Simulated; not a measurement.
Fe15+, configuration [Ne] 3s1. Method: Dirac Kohn-Sham, PBEsol, spin-unpolarised, spherical densities, point nucleus; computed with a radial shooting solver on a logarithmic mesh with Libxc functionals.

Unscreened Slater integrals over Kohn-Sham orbitals (eV). Large and small components are both included. Empty in this configuration: 3p1/2.

\begin{tabular}{lr}
integral & value \\ \hline
F0(3s1/2,3s1/2) & 36.309 \\
F0(3s1/2,2p3/2) & 47.618 \\
G1(3s1/2,2p3/2) & 4.7760 \\
F0(3s1/2,2p1/2) & 47.706 \\
G1(3s1/2,2p1/2) & 4.7886 \\
F0(3s1/2,2s1/2) & 46.723 \\
G0(3s1/2,2s1/2) & 3.8198 \\
F0(3s1/2,3p1/2) & 36.628 \\
G1(3s1/2,3p1/2) & 23.986 \\
F0(2p3/2,2p3/2) & 106.91 \\
F2(2p3/2,2p3/2) & 50.561 \\
F0(2p3/2,2p1/2) & 107.59 \\
G2(2p3/2,2p1/2) & 50.528 \\
F0(2p3/2,2s1/2) & 98.786 \\
G1(2p3/2,2s1/2) & 56.923 \\
F0(2p3/2,3p1/2) & 49.149 \\
G2(2p3/2,3p1/2) & 5.1889 \\
F0(2p1/2,2p1/2) & 108.29 \\
F0(2p1/2,2s1/2) & 99.292 \\
G1(2p1/2,2s1/2) & 56.752 \\
F0(2p1/2,3p1/2) & 49.260 \\
G0(2p1/2,3p1/2) & 4.8971 \\
F0(2s1/2,2s1/2) & 93.530 \\
F0(2s1/2,3p1/2) & 47.866 \\
G1(2s1/2,3p1/2) & 3.7906 \\
F0(3p1/2,3p1/2) & 37.038 \\
\end{tabular}

Cost: the run behind this took 0.09 s on one thread (processor not recorded).
